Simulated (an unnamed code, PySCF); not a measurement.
ammonia (H3N), singlet, at a GFN2-xTB geometry, with bond 2-1 at 1.4 times its length. Base run: CASSCF(2,3)/6-31G run with PySCF.

Here is a job for PySCF.
```python
from pyscf import gto, scf, mcscf
import numpy

mol = gto.M(
    atom='''
N    -0.000889    0.002201    0.110024
H     0.022583    1.312972   -0.429695
H     0.812490   -0.488757   -0.240501
H    -0.822147   -0.465118   -0.254176
''',
    basis='6-31g',
    charge=0,
    spin=0,
    verbose=4,
)

mf = scf.RHF(mol)
mf.kernel()
mc = mcscf.CASSCF(mf, 3, 2)
mc.fix_spin_(ss=0.0)
mc.kernel()
occ = numpy.linalg.eigvalsh(mc.fcisolver.make_rdm1(mc.ci, mc.ncas, mc.nelecas))[::-1]
ss = mc.fcisolver.spin_square(mc.ci, mc.ncas, mc.nelecas)[0]
print('natural occupations', occ.round(4), ' <S^2>', round(ss, 4))
```

Programs used: unnamed code, PySCF; a row that names a program was run with it.

Variants of this job, named by their change:

```
change                                                ΔE vs base (kcal/mol)                           natural occupations  <S^2> of the state
----------------------------------------------------  ---------------------  --------------------------------------------  ------------------
base                                                                  0.000                                1.92 0.08 0.00                0.00
code = unnamed; correction = SC-NEVPT2, all electrons                      ?                                             -                   -
orbitals = fixed (CASCI)                                              21.88                                1.99 0.01 0.00                0.00
orbitals = fixed (CASCI); correction = SC-NEVPT2                          ?                                1.99 0.01 0.00                0.00
conv_tol = 1e-5                                                       0.000                                1.92 0.08 0.00                0.00
start = MP2 natural orbitals                                          0.624                                1.92 0.08 0.00                0.00
active space = 8 electrons, 8 orbitals                               -53.40       1.98 1.98 1.97 1.93 0.07 0.03 0.02 0.02                0.00
active space = 10 electrons, 9 orbitals                              -53.78  2.00 1.98 1.98 1.97 1.93 0.07 0.03 0.02 0.02                0.00
active space = 6 electrons, 4 orbitals                                0.226                           2.00 2.00 1.92 0.08                0.00
code = unnamed                                                         0.000                                             -                   -
active space = 8 electrons, 9 orbitals                                    ?                                             ?                0.00
```

Question: Complete the blanks.

Answer: 
- code = unnamed; correction = SC-NEVPT2, all electrons, ΔE vs base (kcal/mol): -63.3
- orbitals = fixed (CASCI); correction = SC-NEVPT2, ΔE vs base (kcal/mol): -58.06
- active space = 8 electrons, 9 orbitals, ΔE vs base (kcal/mol): -57.42
- active space = 8 electrons, 9 orbitals, natural occupations: 1.98 1.97 1.97 1.93 0.07 0.03 0.02 0.02 0.00

Active orbitals are taken around the Fermi level unless the row says otherwise; CASSCF can end in different local minima, and two programs can end on different orbitals. State-averaged rows give the lowest state.
